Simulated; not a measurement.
Consider the redistribution: `[CH3][AlH][Zn][CH3]` + `C=CN[CH2][GaH2]` → `C=C[NH][Zn][CH3]` + `[CH3][AlH][CH2][GaH2]`.

Gas-phase electronic energies from the program, PBE0-D4/def2-TZVP geometries. CBS: MP2 limit from def2 TZ/QZ plus the TZ coupled-cluster correction, frozen cores. Functionals use def2-TZVPP. B3LYP here is the variant with VWN-RPA as its local correlation; programs differ in this. For Ga outer-core shells are correlated without core-valence functions, which leaves a few kJ/mol of doubt a bond. Scalar relativity is left out up to krypton. Each species was taken in one conformer, which may not be the lowest.

Question: Is it downhill or uphill in electronic energy at CCSD(T)/CBS, and by how much? (Estimate.)

Answer: Computed: Downhill: ΔE = -79.2 kJ/mol.

Question: What do these levels give: B2PLYP, PBE, r2SCAN, PBE0, B3LYP, HF/def2-TZVPP, MP2/def2-TZVPP, CCSD(T)/def2-TZVPP, HF/def2-QZVPP, MP2/def2-QZVPP, SCS-MP2/def2-QZVPP, HF/CBS(def2)? (Estimate.)

Answer: the program gave: B2PLYP -81.0, PBE -57.4, r2SCAN -69.3, PBE0 -60.4, B3LYP -78.4, HF/def2-TZVPP -93.0, MP2/def2-TZVPP -84.3, CCSD(T)/def2-TZVPP -75.1, HF/def2-QZVPP -97.8, MP2/def2-QZVPP -88.4, SCS-MP2/def2-QZVPP -90.3, HF/CBS(def2) -98.5 kJ/mol.

Largest T1 diagnostic among the species: 0.015.

The D4 term adds +4.8 kJ/mol with B3LYP and +2.1 kJ/mol with PBE0; it sums over pairs of atoms, weighted by their polarisabilities, and B3LYP, whose exchange is more repulsive, gets the larger term. In def2-TZVPP, CCSD(T) changes the Hartree–Fock value by +17.9 kJ/mol (the triples alone add +4.5 kJ/mol) and MP2 changes it by +8.6 kJ/mol.

Wall times of runs on species here (11 to 13 atoms): PBE0-D4/def2-TZVPP single point (4 runs), 1.4 to 4.8 s each on 2 to 4 threads, plus one NVIDIA H100 GPU for one of the runs; PBE0-D4/def2-TZVP vibrational analysis (3 runs), 56 s to 3 min each on 2 to 4 threads, plus one NVIDIA H100 GPU for one of the runs. They ran on various AMD EPYC and Arm Neoverse processors. The hosts and some GPUs were shared with other jobs. The program was a development build.
